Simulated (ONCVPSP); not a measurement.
Cutoff test, No, ONCV

- Element: No (Z = 102)
- Generator: ONCVPSP 4.0.1
- Type: optimised norm-conserving Vanderbilt (ONCV)
- Functional: revPBE
- Relativity: scalar-relativistic
- Frozen core: [Xe] 4f14 5d10
- Valence charge: 24
- Reference configuration: 5f14 6s2 6p6 7s2
- Partial waves: 6s+7s: rc 2.05 bohr, ncon 4, nbas 7, qcut 7.5 1/bohr, 2 projectors; 6p: rc 2.60 bohr, ncon 3, nbas 7, qcut 6 1/bohr, 2 projectors, debl 2 Ha; d scattering state at 0.17 Ha: rc 2.05 bohr, ncon 4, nbas 8, qcut 5.1 1/bohr, 2 projectors, debl 3.4 Ha; 5f: rc 0.85 bohr, ncon 4, nbas 9, qcut 15 1/bohr, local
- Local potential: the f channel
- Core correction: Teter function, fcfact 5.75, rcfact 1.55

In the d channel the program set the typed energies aside and used 0.050, 3.450 Ha.

**Question.** For each optimised wave give the share of its norm inside rc, the residual kinetic energy above qcut (Ha) and the cutoffs (Ha) for errors of 10, 1, 0.1 and 0.01 mHa per electron.

**Answer.**

```json
{"wave": "6s", "norm inside rc": "0.971", "residual KE": "8.4e-08", "10 mHa": "12.9", "1 mHa": "16.9", "0.1 mHa": "20.3", "0.01 mHa": "23.0"}
{"wave": "7s", "norm inside rc": "0.065", "residual KE": "3.0e-08", "10 mHa": "9.5", "1 mHa": "15.0", "0.1 mHa": "19.0", "0.01 mHa": "22.2"}
{"wave": "6p", "norm inside rc": "0.953", "residual KE": "1.5e-08", "10 mHa": "5.6", "1 mHa": "7.2", "0.1 mHa": "8.6", "0.01 mHa": "9.8"}
{"wave": "p projector 2", "norm inside rc": "0.202", "residual KE": "6.3e-08", "10 mHa": "5.0", "1 mHa": "6.8", "0.1 mHa": "11.0", "0.01 mHa": "14.0"}
{"wave": "d projector 1", "norm inside rc": "0.285", "residual KE": "2.6e-05", "10 mHa": "4.8", "1 mHa": "6.6", "0.1 mHa": "8.7", "0.01 mHa": "28.8"}
{"wave": "d projector 2", "norm inside rc": "0.141", "residual KE": "4.0e-04", "10 mHa": "7.7", "1 mHa": "11.2", "0.1 mHa": "26.8", "0.01 mHa": "63.2"}
{"wave": "5f", "norm inside rc": "0.395", "residual KE": "2.8e-04", "10 mHa": "85.0", "1 mHa": "102.3", "0.1 mHa": "202.1", "0.01 mHa": "470.9"}
```

The occupied waves need 102 Ha and 202 Ha for 1 and 0.1 mHa. Note: ghosts flagged at negative energy: s at -586.0 eV, p at -192.9 eV; GHOST(+) flagged for d at 24.1 eV. A true bound ghost makes a file unfit for plane-wave use.

Time and hardware: the ONCVPSP run behind this took 6.1 s of wall time on one thread (processor not recorded).
